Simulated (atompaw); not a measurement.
# Pseudopotential generation for Am (Z = 95): PAW (atompaw), PBE, scalar-relativistic.

americium, PAW, made with atompaw 4.2.0.5 (PBE, scalar-relativistic). Core [Xe] 4f14 5d10, reference 5f7 6s2 6p6 6d0 7s2 7p0. Waves: 6s (bound); 7s (bound); 6p (bound); 7p (bound, empty); 6d (bound, empty); 6d channel at 1 Ry; 5f (bound); 5f channel at 0.3 Ry. Local part: bessel scheme, radius 2.45 bohr. Core correction: smooth core density matched at 1.45 bohr. Augmentation charge: sinc compensation charge, radius 2.80 bohr; PAW radius 2.80 bohr; waves and projectors: bloechl.

**Question.** Estimate the cutoffs (Ry, on a coarse ladder) from which the occupation-weighted sum of valence levels, in a spherical-Bessel basis at the reference potential, stays within 10 and 1 mRy of its value at 400 Ry.

**Answer.** 35 Ry and 45 Ry.

**Question.** What does a ghost test show?

**Answer.** No extra level below or beside the all-electron valence levels (s, p, d, f tested).

**Question.** Is the overlap operator S = 1 + Σ q|β⟩⟨β| positive definite (Bessel basis up to 400 Ry)?

**Answer.** Yes: its lowest eigenvalue is 0.04 (d channel).

**Question.** Which valence shell sets the plane-wave cutoff?

**Answer.** 5f: its level needs 35 Ry to come within 1 mRy, against 18 Ry for 6s.

Time and hardware: the atompaw run behind this needed 15 s on one thread (processor not recorded).
